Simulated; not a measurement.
All-electron atom: La4+ in [Kr] 4d10 5s2 5p5 (the NIST ground configuration). Calculated with a radial shooting solver on a logarithmic mesh with Libxc functionals: Dirac Kohn-Sham, BLYP, spin-unpolarised, spherical densities, finite nucleus; open shells are shared between the two j in proportion to 2j + 1; Fermi nuclear charge, rms radius 4.855 fm.

Normalised radial functions P(r) = r R(r) (large component), r in bohr:

| r | 4p1/2 | 4d3/2 | 5s1/2 |
|---|---|---|---|
| 0.001007 | 0.0047 | 0.0000 | 0.0346 |
| 0.001163 | 0.0056 | 0.0000 | 0.0390 |
| 0.001333 | 0.0066 | 0.0000 | 0.0437 |
| 0.001527 | 0.0078 | 0.0000 | 0.0489 |
| 0.001763 | 0.0094 | 0.0000 | 0.0549 |
| 0.00202 | 0.0113 | 0.0001 | 0.0611 |
| 0.002314 | 0.0135 | 0.0001 | 0.0679 |
| 0.002673 | 0.0164 | 0.0001 | 0.0756 |
| 0.003062 | 0.0198 | 0.0002 | 0.0835 |
| 0.003508 | 0.0239 | 0.0002 | 0.0918 |
| 0.004052 | 0.0294 | 0.0003 | 0.1010 |
| 0.004642 | 0.0357 | 0.0004 | 0.1099 |
| 0.005318 | 0.0434 | 0.0006 | 0.1188 |
| 0.006142 | 0.0535 | 0.0009 | 0.1280 |
| 0.007037 | 0.0652 | 0.0013 | 0.1361 |
| 0.008062 | 0.0794 | 0.0018 | 0.1431 |
| 0.00931 | 0.0977 | 0.0027 | 0.1488 |
| 0.01067 | 0.1185 | 0.0038 | 0.1518 |
| 0.01222 | 0.1433 | 0.0054 | 0.1516 |
| 0.01411 | 0.1744 | 0.0079 | 0.1470 |
| 0.01617 | 0.2086 | 0.0112 | 0.1376 |
| 0.01853 | 0.2477 | 0.0158 | 0.1221 |
| 0.02139 | 0.2941 | 0.0227 | 0.0983 |
| 0.02451 | 0.3417 | 0.0317 | 0.0683 |
| 0.02808 | 0.3915 | 0.0440 | 0.0307 |
| 0.03243 | 0.4437 | 0.0618 | -0.0165 |
| 0.03716 | 0.4885 | 0.0843 | -0.0663 |
| 0.04257 | 0.5237 | 0.1137 | -0.1184 |
| 0.04916 | 0.5430 | 0.1541 | -0.1712 |
| 0.05632 | 0.5363 | 0.2022 | -0.2128 |
| 0.06453 | 0.4971 | 0.2609 | -0.2394 |
| 0.07452 | 0.4123 | 0.3345 | -0.2434 |
| 0.08538 | 0.2865 | 0.4133 | -0.2177 |
| 0.09782 | 0.1169 | 0.4975 | -0.1599 |
| 0.113 | -0.1016 | 0.5853 | -0.0649 |
| 0.1294 | -0.3265 | 0.6571 | 0.0487 |
| 0.1483 | -0.5422 | 0.7055 | 0.1701 |
| 0.1713 | -0.7217 | 0.7151 | 0.2833 |
| 0.1962 | -0.8057 | 0.6694 | 0.3494 |
| 0.2248 | -0.7731 | 0.5583 | 0.3524 |
| 0.2596 | -0.5916 | 0.3634 | 0.2720 |
| 0.2974 | -0.2869 | 0.1110 | 0.1197 |
| 0.3407 | 0.1136 | -0.1906 | -0.0831 |
| 0.3935 | 0.5771 | -0.5315 | -0.3061 |
| 0.4508 | 0.9765 | -0.8343 | -0.4689 |
| 0.5165 | 1.2692 | -1.0787 | -0.5343 |
| 0.5965 | 1.4109 | -1.2368 | -0.4626 |
| 0.6834 | 1.3750 | -1.2725 | -0.2614 |
| 0.783 | 1.2036 | -1.2018 | 0.0346 |
| 0.9043 | 0.9353 | -1.0364 | 0.3854 |
| 1.036 | 0.6638 | -0.8309 | 0.6820 |
| 1.187 | 0.4240 | -0.6148 | 0.8879 |
| 1.371 | 0.2337 | -0.4078 | 0.9734 |
| 1.57 | 0.1174 | -0.2520 | 0.9285 |
| 1.799 | 0.0516 | -0.1408 | 0.7892 |
| 2.078 | 0.0183 | -0.0672 | 0.5885 |
| 2.381 | 0.0058 | -0.0293 | 0.3970 |
| 2.727 | 0.0015 | -0.0111 | 0.2378 |
| 3.15 | 0.0003 | -0.0033 | 0.1202 |
| 3.609 | 0.0000 | -0.0009 | 0.0544 |
| 4.135 | 0.0000 | -0.0002 | 0.0208 |
| 4.775 | 0.0000 | 0.0000 | 0.0061 |
| 5.471 | 0.0000 | 0.0000 | 0.0015 |

4p1/2: eigenvalue -249.24 eV, 2 radial nodes at r = 0.106, 0.329 bohr, <r> = 0.674 bohr, 90 % of the charge inside 0.981 bohr. 4d3/2: eigenvalue -142.91 eV, 1 radial node at r = 0.313 bohr, <r> = 0.760 bohr, 90 % of the charge inside 1.14 bohr. 5s1/2: eigenvalue -74.294 eV, 4 radial nodes at r = 0.0309, 0.122, 0.323, 0.772 bohr, <r> = 1.51 bohr, 90 % of the charge inside 2.16 bohr.

Time and hardware: the run behind this took 0.12 s of wall time on one thread of AMD EPYC 7R43. The host was shared with other jobs.
